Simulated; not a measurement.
## Molecular dynamics of C3H7BClFO

The input (input.yaml):

```yaml
crystal:
  periodic: [false, false, false]
  atoms:
    - { symbol: C, position_ang: [0.042884, -2.650304, 0.035295] }
    - { symbol: O, position_ang: [0.652864, -1.321223, 0.02231] }
    - { symbol: B, position_ang: [-0.063788, -0.246131, -0.35096] }
    - { symbol: Cl, position_ang: [-1.801247, -0.396401, -0.828041] }
    - { symbol: C, position_ang: [0.596561, 1.174156, -0.349718] }
    - { symbol: C, position_ang: [-0.218026, 2.191087, 0.526799] }
    - { symbol: F, position_ang: [0.300024, 3.47969, 0.442774] }
    - { symbol: H, position_ang: [-1.01845, -2.596861, -0.288098] }
    - { symbol: H, position_ang: [0.111226, -3.053097, 1.066923] }
    - { symbol: H, position_ang: [0.622079, -3.30395, -0.649121] }
    - { symbol: H, position_ang: [1.637529, 1.125631, 0.013886] }
    - { symbol: H, position_ang: [0.620574, 1.575567, -1.380586] }
    - { symbol: H, position_ang: [-1.284249, 2.160012, 0.176688] }
    - { symbol: H, position_ang: [-0.210681, 1.832724, 1.590649] }
magnetization:
  spin_polarized: true
basis:
  gaussian: { orbitals: STO-3G }
hamiltonian:
  xc: lda
md:
  timestep: 3.0
  n_steps: 40
  ensemble: nvt_nose_hoover
  temperature: 1500.0
  initial_velocities: maxwell_boltzmann
  seed: 968285
```

Command:

```bash
$ dft run input.yaml --threads 1 --pin off --max-ram 2048MiB --backend cpu --events-out ev --progress --plain --runs-dir out
```

It starts from a relaxed structure.

Output, in part (one step line in 2, the closing report, with atoms numbered from 0):

```
md step     0: t =     0.00 fs  T =  1500.0 K  F+E_penalty+E_count = -20827.35509884 eV  E_kin = 2.326680 eV  conserved = -20825.02841886 eV  (24 SCF iters)
md step     2: t =     6.00 fs  T =  6265.5 K  F+E_penalty+E_count = -20819.11161150 eV  E_kin = 9.718481 eV  conserved = -20809.38157515 eV  (97 SCF iters)
md step     4: t =    12.00 fs  T =  8422.7 K  F+E_penalty+E_count = -20816.61821150 eV  E_kin = 13.064693 eV  conserved = -20803.34684591 eV  (29 SCF iters)
md step     6: t =    18.00 fs  T = 20808.2 K  F+E_penalty+E_count = -20807.59620038 eV  E_kin = 32.275985 eV  conserved = -20773.01673958 eV  (44 SCF iters)
md step     8: t =    24.00 fs  T = 20592.3 K  F+E_penalty+E_count = -20808.72216787 eV  E_kin = 31.941153 eV  conserved = -20769.75350312 eV  (37 SCF iters)
md step    10: t =    30.00 fs  T = 754918.6 K  F+E_penalty+E_count = -20794.44391267 eV  E_kin = 1170.969382 eV  conserved = -19216.79890049 eV  (689 SCF iters)
md step    12: t =    36.00 fs  T = 269574.5 K  F+E_penalty+E_count = -20788.39556136 eV  E_kin = 418.142330 eV  conserved = -19216.14120792 eV  (172 SCF iters)
md step    14: t =    42.00 fs  T = 106100.9 K  F+E_penalty+E_count = -20788.29963414 eV  E_kin = 164.575165 eV  conserved = -19216.25576006 eV  (401 SCF iters)
md step    16: t =    48.00 fs  T = 49436.7 K  F+E_penalty+E_count = -20788.22584600 eV  E_kin = 76.682248 eV  conserved = -19216.26757598 eV  (392 SCF iters)
md step    18: t =    54.00 fs  T = 26175.9 K  F+E_penalty+E_count = -20788.25925760 eV  E_kin = 40.601945 eV  conserved = -19216.27810209 eV  (359 SCF iters)
md step    20: t =    60.00 fs  T = 15212.6 K  F+E_penalty+E_count = -20788.35150264 eV  E_kin = 23.596642 eV  conserved = -19216.27625521 eV  (452 SCF iters)
md step    22: t =    66.00 fs  T =  9504.3 K  F+E_penalty+E_count = -20788.48579614 eV  E_kin = 14.742379 eV  conserved = -19216.28997085 eV  (562 SCF iters)
md step    24: t =    72.00 fs  T =  6218.2 K  F+E_penalty+E_count = -20788.49113715 eV  E_kin = 9.645122 eV  conserved = -19216.29182068 eV  (327 SCF iters)
md step    26: t =    78.00 fs  T =  4274.6 K  F+E_penalty+E_count = -20788.54648581 eV  E_kin = 6.630452 eV  conserved = -19216.29539365 eV  (334 SCF iters)
md step    28: t =    84.00 fs  T =  3071.5 K  F+E_penalty+E_count = -20788.63519118 eV  E_kin = 4.764234 eV  conserved = -19216.29244761 eV  (310 SCF iters)
md step    30: t =    90.00 fs  T =  2339.3 K  F+E_penalty+E_count = -20788.83301266 eV  E_kin = 3.628464 eV  conserved = -19216.29972517 eV  (345 SCF iters)
md step    32: t =    96.00 fs  T =  1829.7 K  F+E_penalty+E_count = -20788.98136270 eV  E_kin = 2.838143 eV  conserved = -19216.29631584 eV  (295 SCF iters)
md step    34: t =   102.00 fs  T =  1543.5 K  F+E_penalty+E_count = -20789.24455513 eV  E_kin = 2.394193 eV  conserved = -19216.29247432 eV  (396 SCF iters)
md step    36: t =   108.00 fs  T =  1452.9 K  F+E_penalty+E_count = -20789.70164430 eV  E_kin = 2.253557 eV  conserved = -19216.30007330 eV  (214 SCF iters)
md step    38: t =   114.00 fs  T =  1453.4 K  F+E_penalty+E_count = -20790.25221645 eV  E_kin = 2.254464 eV  conserved = -19216.30924555 eV  (189 SCF iters)
md step    40: t =   120.00 fs  T =  1363.7 K  F+E_penalty+E_count = -20790.61467122 eV  E_kin = 2.115246 eV  conserved = -19216.31181204 eV  (777 SCF iters)
Total energy: -20790.61472792 eV, -764.0409988663 hartree
Atom 0 at     5.042359    -0.249066    -4.443142 Å, force    -0.001222     0.000336     0.000684 eV/Å
Atom 1 at     1.023280    -1.460130    -0.151354 Å, force    -0.304632     2.141166     0.351216 eV/Å
Atom 2 at     0.538043    -0.306344    -0.106749 Å, force     0.526993    -0.853912    -0.322309 eV/Å
Atom 3 at    -1.762484    -0.192661    -0.750899 Å, force    -1.643849     0.549468    -0.339881 eV/Å
Atom 4 at    -0.420449     0.895924    -0.257212 Å, force     2.089720     0.881396     0.731181 eV/Å
Atom 5 at    -0.505322     2.292134    -0.136235 Å, force    -0.004332    -0.567103     0.088817 eV/Å
Atom 6 at     0.464338     3.213737     0.196612 Å, force    -0.449212    -1.773366    -0.272160 eV/Å
Atom 7 at   -15.791830    -3.377684   -10.169867 Å, force     0.000001    -0.000000    -0.000001 eV/Å
Atom 8 at   -47.669396   -27.930585    65.900924 Å, force     0.000001    -0.000001    -0.000001 eV/Å
Atom 9 at    -1.249726    -4.201473    -1.703560 Å, force     0.000383     0.002628     0.000820 eV/Å
Atom 10 at     6.713846     2.511623    -0.406317 Å, force    -0.000008    -0.000023    -0.000038 eV/Å
Atom 11 at     1.866759     2.873221    -5.091862 Å, force     0.000581    -0.000568     0.000086 eV/Å
Atom 12 at    -1.475812     2.822579    -0.278631 Å, force    -0.214424    -0.380020    -0.238413 eV/Å
Atom 13 at    -2.739811    -0.760944    14.505508 Å, force    -0.000000    -0.000001     0.000001 eV/Å
Dipole moment:    -0.041971     0.604903     0.076964 e Å
```

The run went to its last step. The conserved energy changed by up to 110000 meV per atom, so the integration failed: the time step of 3 fs is too long for the fastest motions that this run met, and the later frames carry no physical meaning.

Parted: C1–O2 1.46 → 6.00 Å, C1–H8 1.11 → 21.83 Å, C1–H9 1.11 → 92.16 Å, C1–H10 1.11 → 7.92 Å, B3–Cl4 1.81 → 2.39 Å, C5–H11 1.10 → 7.32 Å. Joined: Cl4–C5 2.91 → 1.80 Å. It ends as C + C2HBClFO + H + H + H + H + H + H. Pairs count as bonded within 1.25 times the sum of covalent radii (0.12 Å more for H–H).

Last frame:

```xyz
14
Properties=species:S:1:pos:R:3
C 5.042 -0.249 -4.443
O 1.023 -1.460 -0.151
B 0.538 -0.306 -0.107
Cl -1.762 -0.193 -0.751
C -0.420 0.896 -0.257
C -0.505 2.292 -0.136
F 0.464 3.214 0.197
H -15.792 -3.378 -10.170
H -47.669 -27.931 65.901
H -1.250 -4.202 -1.704
H 6.714 2.512 -0.406
H 1.867 2.873 -5.092
H -1.476 2.823 -0.279
H -2.740 -0.761 14.505
```

The run took 8.6 min on 1 thread of Arm Neoverse N1, on a shared host, peak memory 0.12 GiB.
